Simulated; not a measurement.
The numbers below are computed, except where a source is named.
Correlation energies from several functionals, in hartree. Species: Hg [Hg]; Tb4+ [Xe] 4f7; Si3+ [Ne] 3s1; K+ [Ar]; Rf2+ [Rn] 5f14 7s2. Level of theory: non-relativistic Kohn-Sham, exchange-only B88, spin-polarised, spherical densities, point nucleus (a radial shooting solver on a logarithmic mesh with Libxc functionals). Every spin shell is full or empty, so the densities are truly spherical. Functionals are evaluated on that one density, not self-consistently.

| functional | Hg | Tb4+ | Si3+ | K+ | Rf2+ |
|---|---|---|---|---|---|
| PW92 | -8.3194 | -6.2270 | -0.90808 | -1.4702 | -11.118 |
| VWN5 | -8.3531 | -6.2536 | -0.91276 | -1.4770 | -11.161 |
| Wigner | -4.3251 | -3.2326 | -0.54686 | -0.93930 | -5.5501 |
| PBE | -4.8996 | -3.5443 | -0.39998 | -0.72316 | -6.6910 |
| PBEsol | -5.4849 | -3.9904 | -0.47397 | -0.83888 | -7.4468 |
| P86 | -5.5075 | -4.0016 | -0.45254 | -0.82177 | -7.4918 |
| PW91 | -5.2546 | -3.8244 | -0.44515 | -0.79116 | -7.1579 |
| AM05 | -7.8380 | -5.8384 | -0.81943 | -1.3371 | -10.535 |
| OP (B88) | -4.2537 | -3.1728 | -0.44255 | -0.74837 | -5.6223 |
| TPSS | -4.8981 | -3.5455 | -0.40146 | -0.72760 | -6.6885 |
| revTPSS | -4.9411 | -3.5785 | -0.41096 | -0.74406 | -6.7359 |
| SCAN | -4.9425 | -3.5678 | -0.39825 | -0.70907 | -6.7664 |
| r2SCAN | -4.9582 | -3.5852 | -0.40186 | -0.71603 | -6.7694 |
| B95 | -6.0709 | -4.4068 | -0.48027 | -0.84871 | -8.3964 |
| Tao-Mo | -4.7901 | -3.4500 | -0.36226 | -0.66888 | -6.5736 |

Timing: 5 timed runs behind this took 0.17 to 0.51 s of wall time each (median 0.36 s), on one thread (processor not recorded).
